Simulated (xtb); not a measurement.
CH$_{3}$Cl$_{2}$Si, charge +1, singlet, geometry from GFN2-xTB (a state made from the parent by changing its charge). Base run: GFN2-xTB (xtb).

Geometry (Å):
```xyz
7

C     -2.0820    -0.4887     0.0187
Si    -0.2540    -0.0638     0.0010
Cl     1.0844    -1.4803    -0.0120
Cl     0.2972     1.8062    -0.0002
H     -2.5453    -0.2191     0.9710
H     -2.2611    -1.5540    -0.1386
H     -2.6308     0.0587    -0.7514
```
Charge +1, spin multiplicity 1.
All else is at xtb's defaults.
Base energy -14.13450 Eh.

Each row names what was changed in the base input (with any setting that the change needs).

```csv
change,ΔE vs base (mEh),HOMO-LUMO gap (eV),G_solv (kcal/mol),SCF cycles
base,0.000,4.52,-,14
alpb = chcl3,-74.197,4.53,-47.06,15
alpb = cs2,[?],4.53,[?],15
etemp = 3000,-0.009,4.52,-,14
gbsa = chcl3,-75.027,4.53,-47.72,14
etemp = 10000,[?],[?],-,14
etemp = 1000,0.000,4.52,-,14
```

### Question
Fill in the missing entries.

### Answer

- alpb = cs2, ΔE vs base (mEh): -57.243
- alpb = cs2, G_solv (kcal/mol): -35.99
- etemp = 10000, ΔE vs base (mEh): -18.631
- etemp = 10000, HOMO-LUMO gap (eV): 4.70

ALPB and GBSA are two models with their own fitted parameters for each solvent, which aren't always the measured dielectric constant.
